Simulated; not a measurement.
Reactions of `F[SiH](Cl)C(F)(F)F`.

Program: an electronic-structure code. Geometries: PBE0-D4/def2-TZVP. ΔE: electronic, gas phase. CCSD(T)/CBS adds triple-zeta CCSD(T) − MP2 to the extrapolated MP2 energy (def2 sets, frozen cores). This one scheme is used for every species. Functionals use def2-TZVPP. Elements past krypton have def2 core potentials. For Ge, Te outer-core shells are correlated without core-valence functions, which leaves a few kJ/mol of doubt a bond. Scalar relativity is left out up to krypton. One conformer a species, not always the lowest.

```json
{"reaction": "`F[SiH](Cl)C(F)(F)F` + `O[Si](O)(Cl)[SiH2]Cl` → `O[Si](O)(Cl)[SiH](F)Cl` + `FC(F)(F)[SiH2]Cl`", "CCSD(T)/CBS(def2) (eV)": "?"}
{"reaction": "`F[SiH](Cl)C(F)(F)F` + `Cl[SiH2][O][GeH3]` → `F[SiH](Cl)[O][GeH3]` + `FC(F)(F)[SiH2]Cl`", "CCSD(T)/CBS(def2) (eV)": "-0.24"}
{"reaction": "`F[SiH](Cl)C(F)(F)F` + `CC[TeH]` → `FC(F)(F)[SiH2]Cl` + `CC(F)[TeH]`", "CCSD(T)/CBS(def2) (eV)": "2.32"}
{"reaction": "`F[SiH](Cl)C(F)(F)F` + `S[SiH2]Cl` → `F[SiH](Cl)S[SiH2]Cl` + trifluoromethane", "CCSD(T)/CBS(def2) (eV)": "?"}
{"reaction": "`F[SiH](Cl)C(F)(F)F` + `[SiH3]O[SiH2][SiH3]` → `F[SiH](Cl)[SiH2][SiH3]` + `FC(F)(F)O[SiH3]`", "CCSD(T)/CBS(def2) (eV)": "0.87"}
{"reaction": "`F[SiH](Cl)C(F)(F)F` + `[BH2][GeH2][Cl]` → `F[SiH](Cl)[GeH2][Cl]` + `BC(F)(F)F`", "CCSD(T)/CBS(def2) (eV)": "-0.31"}
{"reaction": "`F[SiH](Cl)C(F)(F)F` + `CC(C)O[SiH3]` → `CC(C)O[SiH](F)Cl` + `FC(F)(F)[SiH3]`", "CCSD(T)/CBS(def2) (eV)": "-0.47"}
{"reaction": "`F[SiH](Cl)C(F)(F)F` + `[OH][GeH3]` → `F[SiH](Cl)[O][GeH3]` + trifluoromethane", "CCSD(T)/CBS(def2) (eV)": "?"}
{"reaction": "`F[SiH](Cl)C(F)(F)F` + `O[SiH2]F` → `O[SiH2][SiH](F)Cl` + tetrafluoromethane", "CCSD(T)/CBS(def2) (eV)": "1.72"}
{"reaction": "`F[SiH](Cl)C(F)(F)F` + `Cl[SiH2]C#C[SiH2]Cl` → `F[SiH](Cl)C#C[SiH2]Cl` + `FC(F)(F)[SiH2]Cl`", "CCSD(T)/CBS(def2) (eV)": "-0.06"}
```

Question: Fill in the missing values. (Best estimate.)

Answer: Computed: `F[SiH](Cl)C(F)(F)F` + `O[Si](O)(Cl)[SiH2]Cl` → `O[Si](O)(Cl)[SiH](F)Cl` + `FC(F)(F)[SiH2]Cl`: +0.05 eV; `F[SiH](Cl)C(F)(F)F` + `S[SiH2]Cl` → `F[SiH](Cl)S[SiH2]Cl` + trifluoromethane: -1.11 eV; `F[SiH](Cl)C(F)(F)F` + `[OH][GeH3]` → `F[SiH](Cl)[O][GeH3]` + trifluoromethane: -1.90 eV.

Largest T1 diagnostic: 0.013, for `FC(F)(F)[SiH3]`.

Wall-clock times of runs on species here (5 to 15 atoms): PBE0-D4/def2-TZVPP single point (26 runs), 0.4 to 7.5 s each on 2 to 4 threads, plus one NVIDIA H100 GPU for 5 of the runs; PBE0-D4/def2-TZVP relaxation (26 runs), 2.2 s to 5.7 min each on 2 to 4 threads, plus one NVIDIA H100 GPU for 5 of the runs; CCSD(T)/def2-TZVPP single point (26 runs), 2.5 s to 17 min each on 2 to 4 threads, plus one NVIDIA H100 GPU for 6 of the runs; PBE0-D4/def2-TZVP vibrational analysis (20 runs), 11 s to 7.6 min each on 2 to 4 threads, plus one NVIDIA H100 GPU for one of the runs. They ran on various AMD EPYC, Arm Neoverse and Intel Xeon processors (where recorded). Some hosts and some GPUs were shared with other jobs. The program was a development build.
